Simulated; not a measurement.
CH₂F₄Ge (`[F][GeH2][C](F)(F)F`), relaxed with RKS PBE-D4/def2-SVP from a rough embedded geometry. The force threshold is 0.03 eV/Å; the program also tests the step.

Total charge 0; spin multiplicity 1.

Start:

```xyz
8

F    -1.359   -1.078   -1.442
Ge    0.019   -0.160   -0.927
C    -0.047    0.170    1.000
F    -1.085    0.921    1.306
F     1.098    0.913    1.346
F    -0.016   -1.031    1.681
H     0.056    1.202   -1.685
H     1.335   -0.936   -1.279
```

```
step  energy (eV)  largest force (eV/Å)  largest move (Å)
   1  -68419.5784                 1.690             0.000
   2  -68419.7358                 0.898             0.087
   3  -68419.7656                 0.331             0.026
   4  -68419.7674                 0.206             0.015
   5  -68419.7692                 0.026             0.011
```

End:

```xyz
8

F    -1.340   -1.060   -1.429
Ge    0.085   -0.133   -0.982
C    -0.021    0.178    1.000
F    -1.114    0.887    1.357
F     1.078    0.888    1.379
F    -0.027   -0.979    1.699
H     0.014    1.219   -1.726
H     1.324   -1.000   -1.297
```

Hardware: 4 threads of a server CPU on a shared host. Wall time 6.5 s, peak host memory 0.16 GiB.

Hardware for the timed run behind this: 4 threads of Arm Neoverse V1. The machine was shared, and the program was a development build.
